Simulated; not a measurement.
`C#C[Se]C` → `C#C[SeH]` + `[CH2]` (triplet) at 500 K and 1 bar (formal loss of a carbene).

Calculated with an electronic-structure code (gas phase, PBE0-D4/def2-TZVP geometries, no zero-point term in ΔE). CCSD(T)/CBS is the MP2 limit (def2-TZVPP, def2-QZVPP) plus CCSD(T) − MP2 in def2-TZVPP, frozen cores. This one scheme is used for every species. Triplets are unrestricted, without spin–orbit coupling. For Se outer-core shells are correlated without core-valence functions, which leaves a few kJ/mol of doubt a bond. Scalar relativity is left out up to krypton. One conformer a species, not always the lowest.

```json
{"species": "`C#C[Se]C`", "CCSD(T)/CBS energy (Eh)": "-2517.18965", "H − E (kJ/mol)": "184.2", "S (J/(mol·K))": "366.7"}
{"species": "`C#C[SeH]`", "CCSD(T)/CBS energy (Eh)": "-2477.92583", "H − E (kJ/mol)": "95.6", "S (J/(mol·K))": "312.1"}
{"species": "`[CH2]` (triplet)", "CCSD(T)/CBS energy (Eh)": "-39.09499", "H − E (kJ/mol)": "62.7", "S (J/(mol·K))": "213.9"}
```

H − E and S are ideal-gas, rigid-rotor, harmonic terms from PBE0-D4/def2-TZVP, for one conformer and one mirror image of each species, with the whole ground term of open shells counted as degenerate. 1 Eh = 2625.50 kJ/mol, R = 8.31446 J/(mol·K).

By hand: ΔE, ΔH, ΔS and ΔG.

ΔE = (-2477.92583) + (-39.09499) − (-2517.18965) = 0.16883 Eh = 443.3 kJ/mol. Δ(H − E) = 95.6 + 62.7 − 184.2 = -25.9, so ΔH = 417.4 kJ/mol. ΔS = 312.1 + 213.9 − 366.7 = 159.3 J/(mol·K). ΔG = 417.4 − 500 × (159.3)/1000 = 337.8 kJ/mol.

By hand: the equilibrium constant, and the temperature at which ΔG would vanish if ΔH and ΔS stayed fixed.

log₁₀ K = −ΔG/(RT ln 10) = -35.3. ΔG = 0 at ΔH/ΔS = 2620 K, far beyond where these terms or the molecules hold.

The number of gas molecules changes by +1, which sets the sign of ΔS. A doubt of 5 kJ/mol in ΔE shifts log₁₀ K by 0.5 here. Other conformers and mirror images would add mixing entropy, several J/(mol·K) or more a flexible species. A triplet takes part, so the spin changes. These are equilibria of isolated gas molecules and say nothing of rates. Largest T1 diagnostic: 0.011 (customary marks: 0.02 for closed shells, 0.045 for open ones).

Wall-clock times of runs on species here (3 to 8 atoms): PBE0-D4/def2-TZVPP single point (3 runs), 0.5 to 3.5 s each; CCSD(T)/def2-QZVPP single point, 5.5 s; PBE0-D4/def2-TZVP relaxation (3 runs), 2.4 to 24 s each; CCSD(T)/def2-TZVPP single point (3 runs), 1 s to 1.8 min each; MP2/def2-QZVPP single point (2 runs), 8 to 25 s each; PBE0-D4/def2-TZVP vibrational analysis (3 runs), 1.9 s to 2.3 min each. They ran on 2 threads of various AMD EPYC and Arm Neoverse processors. The hosts were shared with other jobs. The program was a development build.
